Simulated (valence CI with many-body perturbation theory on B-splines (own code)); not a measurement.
E1 transitions of Mt⁷⁸⁺

Method: relativistic CI+MBPT: three valence electrons over a frozen Dirac-Fock core [Ar] 3d10, radial functions for each j: 11 s, 11 p, 9 d, 7 f, 5 g, 2 h, 1 i, with the one-electron correlation potential Σ1, the two-electron term Σ2, the three-electron term Σ3, Breit, model QED; selected CI, second order for the rest (own B-spline code, finite nucleus).

No measured spectrum was set against this ion. As an estimate, large intervals hold to a few tenths of a per cent, small ones and those within an open d or f shell to about a per cent.

Lines 201 to 250 of 281 in falling wavelength, among levels below 20198 × 10³ cm⁻¹, chosen from the strongest by gf and those to the six lowest levels. Wavelengths and rates use the calculated energies. Electric multipoles are in the length gauge, E1 and E2 with the static RPA response of the core. Weak lines are less certain than strong ones. Lines between different terms over intervals too small for the method are left out, as are lines whose strength nearly cancels. The highest levels of a list are the least certain.

Levels are named by their leading jj configuration (3d3/2^4 stands for four electrons in 3d with j = 3/2), which in mixed levels can hold well under half, so a name can repeat and another be missing. Letters in brackets count levels of one name in rising energy.

```tsv
λ vac (nm)	Upper	Lower	A (s⁻¹)	S (a.u.)
1.126	(4s 4p3/2 4d3/2) J=3/2 [a]	(4s 4p1/2 4p3/2) J=5/2	3.88e+12	1.09e-02
1.124	(4s 4p3/2 4d3/2) J=5/2 [a]	(4s 4p1/2 4p3/2) J=5/2	1.77e+13	7.44e-02
1.119	(4s 4p3/2 4d3/2) J=3/2 [b]	(4s 4p1/2 4p3/2) J=1/2	1.44e+13	3.98e-02
1.118	(4s 4p3/2 4d3/2) J=7/2	(4s 4p1/2 4p3/2) J=5/2	2.22e+13	1.22e-01
1.117	(4s 4d3/2^2) J=1/2	(4s 4p1/2 4d3/2) J=3/2 [b]	3.22e+13	4.42e-02
1.116	(4s 4p3/2 4d3/2) J=3/2 [b]	(4s 4p1/2 4p3/2) J=3/2 [b]	1.62e+13	4.43e-02
1.115	(4p1/2 4p3/2 4d3/2) J=3/2 [b]	(4p1/2^2 4p3/2) J=3/2	3.38e+13	9.25e-02
1.114	(4p1/2 4p3/2 4d3/2) J=5/2 [b]	(4p1/2^2 4p3/2) J=3/2	2.03e+13	8.29e-02
1.113	(4s 4p1/2 4d3/2) J=1/2	(4s 4p1/2^2) J=1/2	3.03e+13	4.12e-02
1.113	(4s 4d3/2^2) J=3/2	(4s 4p1/2 4d3/2) J=5/2	1.85e+12	5.03e-03
1.112	(4p1/2 4p3/2 4d3/2) J=1/2 [b]	(4p1/2^2 4p3/2) J=3/2	2.59e+13	3.51e-02
1.112	(4s 4d3/2^2) J=1/2	(4s 4p1/2 4d3/2) J=1/2	2.06e+13	2.79e-02
1.110	(4s 4p3/2 4d3/2) J=3/2 [a]	(4s 4p1/2 4p3/2) J=3/2 [a]	1.99e+13	5.37e-02
1.110	(4s^2 4d3/2) J=3/2	(4s^2 4p1/2) J=1/2	3.33e+13	8.98e-02
1.110	(4s 4p3/2 4d3/2) J=1/2 [a]	(4s 4p1/2 4p3/2) J=3/2 [a]	2.08e+13	2.80e-02
1.109	(4s 4p3/2 4d3/2) J=1/2 [b]	(4s 4p1/2 4p3/2) J=1/2	2.52e+13	3.40e-02
1.109	(4s 4p3/2 4d3/2) J=5/2 [b]	(4s 4p1/2 4p3/2) J=3/2 [b]	1.78e+13	7.21e-02
1.109	(4s 4p3/2 4d3/2) J=5/2 [a]	(4s 4p1/2 4p3/2) J=3/2 [a]	1.04e+13	4.19e-02
1.108	(4s 4p1/2 4d3/2) J=3/2 [b]	(4s 4p1/2^2) J=1/2	3.77e+13	1.01e-01
1.106	(4s 4p3/2 4d3/2) J=1/2 [b]	(4s 4p1/2 4p3/2) J=3/2 [b]	1.82e+12	2.43e-03
1.101	(4s 4d3/2^2) J=5/2	(4s 4p1/2 4d3/2) J=5/2	2.38e+13	9.39e-02
1.098	(4s 4d3/2^2) J=3/2	(4s 4p1/2 4d3/2) J=3/2 [a]	2.36e+13	6.17e-02
1.097	(4s 4p3/2 4d3/2) J=3/2 [b]	(4s 4p1/2 4p3/2) J=5/2	8.44e+10	2.20e-04
1.091	(4s 4p3/2 4d3/2) J=5/2 [b]	(4s 4p1/2 4p3/2) J=5/2	1.09e+12	4.18e-03
1.086	(4s 4d3/2^2) J=5/2	(4s 4p1/2 4d3/2) J=3/2 [a]	1.03e+12	3.89e-03
1.082	(4s 4p3/2 4d3/2) J=3/2 [b]	(4s 4p1/2 4p3/2) J=3/2 [a]	2.96e+11	7.40e-04
1.076	(4s 4p3/2 4d3/2) J=5/2 [b]	(4s 4p1/2 4p3/2) J=3/2 [a]	7.69e+09	2.84e-05
1.073	(4s 4p3/2 4d3/2) J=1/2 [b]	(4s 4p1/2 4p3/2) J=3/2 [a]	1.81e+09	2.20e-06
1.005	(4s 4p3/2 4d5/2) J=5/2 [a]	(4s 4p1/2 4p3/2) J=3/2 [b]	8.05e+10	2.42e-04
0.9959	(4s 4p3/2 4d5/2) J=3/2 [a]	(4s 4p1/2 4p3/2) J=3/2 [b]	1.58e+11	3.08e-04
0.9895	(4s 4p3/2 4d5/2) J=5/2 [a]	(4s 4p1/2 4p3/2) J=5/2	1.82e+11	5.23e-04
0.9830	(4s 4p3/2 4d5/2) J=7/2 [a]	(4s 4p1/2 4p3/2) J=5/2	3.91e+11	1.47e-03
0.9813	(4s 4p3/2 4d5/2) J=1/2	(4s 4p1/2 4p3/2) J=3/2 [b]	3.26e+11	3.04e-04
0.9809	(4s 4p3/2 4d5/2) J=3/2 [a]	(4s 4p1/2 4p3/2) J=5/2	4.31e+09	8.02e-06
0.9792	(4s 4p1/2 4d5/2) J=3/2	(4s 4p1/2^2) J=1/2	7.56e+11	1.40e-03
0.9773	(4s 4p3/2 4d5/2) J=5/2 [a]	(4s 4p1/2 4p3/2) J=3/2 [a]	7.04e+08	1.95e-06
0.9762	(4s 4p3/2 4d5/2) J=3/2 [b]	(4s 4p1/2 4p3/2) J=3/2 [b]	3.61e+08	6.63e-07
0.9728	(4s 4p3/2 4d5/2) J=7/2 [b]	(4s 4p1/2 4p3/2) J=5/2	8.13e+10	2.95e-04
0.9723	(4s 4p3/2 4d5/2) J=5/2 [b]	(4s 4p1/2 4p3/2) J=3/2 [b]	1.50e+11	4.09e-04
0.9689	(4s 4p3/2 4d5/2) J=3/2 [a]	(4s 4p1/2 4p3/2) J=3/2 [a]	1.05e+11	1.88e-04
0.9619	(4s 4p3/2 4d5/2) J=3/2 [b]	(4s 4p1/2 4p3/2) J=5/2	1.07e+11	1.88e-04
0.9580	(4s 4p3/2 4d5/2) J=5/2 [b]	(4s 4p1/2 4p3/2) J=5/2	8.68e+10	2.26e-04
0.9551	(4s 4p3/2 4d5/2) J=1/2	(4s 4p1/2 4p3/2) J=3/2 [a]	4.25e+09	3.66e-06
0.9503	(4s 4p3/2 4d5/2) J=3/2 [b]	(4s 4p1/2 4p3/2) J=3/2 [a]	1.37e+10	2.32e-05
0.9466	(4s 4p3/2 4d5/2) J=5/2 [b]	(4s 4p1/2 4p3/2) J=3/2 [a]	6.54e+10	1.64e-04
0.8321	(4p1/2 4p3/2 4d3/2) J=5/2 [a]	(4s^2 4p3/2) J=3/2	5.38e+08	9.18e-07
0.8297	(4p1/2 4p3/2 4d3/2) J=3/2 [a]	(4s^2 4p3/2) J=3/2	5.22e+08	5.89e-07
0.8293	(4p1/2 4p3/2 4d3/2) J=1/2 [a]	(4s^2 4p3/2) J=3/2	3.57e+07	2.01e-08
0.8217	(4p1/2^2 4d3/2) J=3/2	(4s^2 4p1/2) J=1/2	1.08e+10	1.18e-05
0.8136	(4p1/2 4p3/2 4d3/2) J=3/2 [b]	(4s^2 4p3/2) J=3/2	1.28e+10	1.36e-05
```

Time and hardware: the calculation behind this took 2 min of wall time on one thread of Arm Neoverse V1. The host was shared with other jobs, which can slow a run.
